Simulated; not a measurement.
The numbers below are computed, except where a source is named.
How relativity changes the ionisation of neutral einsteinium ([Rn] 5f11 7s2) to Es+ ([Rn] 5f11 7s1). Spin-unpolarised spherical Kohn-Sham, PBE, point nucleus unless stated (finite: rms radius 5.8505 fm), a radial shooting solver on a logarithmic mesh with Libxc functionals. A level marked "c x" has the speed of light scaled by that factor and shares open shells by 2j + 1; other Dirac levels either fill j = l - 1/2 first or share by 2j + 1.

level                               E(Es) (hartree)  E(Es+) (hartree)  IE (eV)   HOMO  <r> HOMO (bohr)
non-rel.                                -30549.7282       -30549.5252    5.525     7s            4.654
scalar-rel.                             -33831.0263       -33830.7815    6.664     7s            3.894
scalar-rel., finite nucleus             -33794.5217       -33794.2774    6.648     7s            3.902
Dirac, 2j+1 shares                      -34007.0522       -34006.8065    6.687  5f7/2            1.193
Dirac, low j first                      -34007.1361       -34006.8906    6.680  5f7/2            1.197
Dirac, 2j+1 shares, finite nucleus      -33969.5901       -33969.3449    6.672  5f7/2            1.192
Dirac, c x 1.5                          -31819.1672       -31818.9514    5.872  7s1/2            4.377
Dirac, c x 3                            -30839.9129       -30839.7072    5.599  7s1/2            4.591
Dirac, c x 100                          -30549.9824       -30549.7794    5.525  7s1/2            4.654

NIST Atomic Spectra Database: 6.368 eV (measured). The relativistic part of the total energy of Es is -3420 hartree (Dirac, 2j+1 shares, finite nucleus), 11 % of the non-relativistic value. Spin polarisation and multiplet splitting of open shells are left out at every level.

Beside tabulated values, note that relativity, absent from the non-relativistic runs, is large for the heavy elements, and spin-unpolarised runs miss the spin-polarisation part of the exchange energy of open shells, and scalar-relativistic runs lack spin-orbit coupling.

Timing: 18 timed runs behind this took 0.16 to 0.28 s of wall time each (median 0.24 s), on one thread (processor not recorded).
